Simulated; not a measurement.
Z-matrix (Å, degrees):
```
C
H 1 1.1140
Si 1 1.8978 2 108.37
H 3 1.5094 1 110.47 2 -59.59
H 3 1.5094 4 107.80 1 -120.78
C 3 1.9006 4 110.18 5 -120.27
H 6 1.1130 3 108.68 4 59.41
Si 6 1.9006 7 108.69 3 -119.99
H 8 1.5094 6 110.19 7 -59.40
H 8 1.5094 9 107.80 6 -120.27
C 8 1.8978 9 110.47 10 -120.77
H 11 1.1140 8 108.35 9 59.57
Si 6 1.9006 7 108.69 3 119.99
H 13 1.5094 6 110.19 7 59.40
H 13 1.5094 14 107.80 6 120.27
C 13 1.8978 14 110.47 15 120.77
H 16 1.1140 13 108.35 14 -59.57
Si 11 1.9047 12 108.40 8 120.40
H 18 1.5110 11 109.70 12 -60.39
C 18 1.8976 19 110.22 11 -121.29
H 20 1.1119 18 109.16 19 58.31
H 20 1.1119 21 106.99 18 118.00
Si 20 1.8973 21 109.98 22 119.43
H 23 1.5109 20 110.69 21 -58.79
C 23 1.8973 24 110.69 20 120.00
H 25 1.1119 23 109.99 24 58.80
H 25 1.1119 26 106.99 23 119.43
C 23 1.8973 24 110.69 20 -120.00
H 28 1.1119 23 109.99 24 -58.80
H 28 1.1119 29 106.99 23 -119.43
Si 28 1.8976 29 109.15 30 -118.00
H 31 1.5110 28 110.21 29 58.30
Si 25 1.8976 26 109.15 27 118.00
H 33 1.5110 25 110.21 26 -58.30
```
Charge 0, multiplicity 1.

Problem. Predict the LUMO, dipole moment and HOMO–LUMO gap from the program with PBE-D3(BJ)/def2-SVP.

Solution. 
| Property | Value |
|---|---|
| LUMO | -0.66 eV |
| dipole moment | 1.74 D |
| HOMO–LUMO gap | 5.72 eV |
